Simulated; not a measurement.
Au(CO)(SiH3) (CH₃AuOSi), relaxed as a singlet with RKS PBE-D4/def2-SVP, starting from the GFN2-xTB geometry. Force threshold 0.02 eV/Å.

In the def2 sets Au takes a core potential; there is no spin–orbit coupling.

Start:

```xyz
7

Au    0.183    0.389    1.016
C    -0.976    1.482    2.329
O    -2.046    1.856    2.160
Si    0.626   -0.725   -1.003
H     0.848   -2.166   -0.829
H     1.825   -0.223   -1.686
H    -0.459   -0.614   -1.986
```

| step | energy (eV) | largest force component (eV/Å) | SCF passes |
| --- | --- | --- | --- |
| 1 | -14693.1397 | 0.980 | 26 |
| 2 | -14693.2949 | 1.972 | 35 |
| 3 | -14693.3505 | 1.360 | 36 |
| 4 | -14693.3901 | 0.967 | 35 |
| 5 | -14693.3950 | 0.629 | 30 |
| 6 | -14693.4103 | 0.565 | 30 |
| 7 | -14693.4123 | 0.199 | 35 |
| 8 (rejected) | -14693.3162 | 3.212 | 33 |
| 9 (rejected) | -14693.4081 | 0.276 | 34 |
| 10 | -14693.4217 | 0.082 | 30 |
| 11 | -14693.4222 | 0.060 | 29 |
| 12 (rejected) | -14693.4220 | 0.092 | 29 |
| 13 | -14693.4227 | 0.022 | 29 |
| 14 | -14693.4229 | 0.188 | 29 |
| 15 | -14693.4230 | 0.115 | 29 |
| 16 (rejected) | -14693.4224 | 0.084 | 29 |
| 17 | -14693.4232 | 0.018 | 30 |

Force components are those of the run's own axes.

End:

Cartesian coordinates in Å:
```
Au -0.229 0.439 0.737
C -1.170 1.497 2.180
O -1.871 2.099 2.858
Si 0.662 -0.792 -1.118
H 0.947 -2.230 -0.753
H 1.956 -0.198 -1.619
H -0.296 -0.814 -2.284
```

By distances, no bond broke or formed. The bond that changes most is Au1–Si4, from 2.35 to 2.40 Å (atoms count from 1).

No frequencies were taken in this run, so the end may be a saddle point.

Hardware: 4 threads of Intel Xeon Platinum 8488C on a shared host. Wall time 14 s.
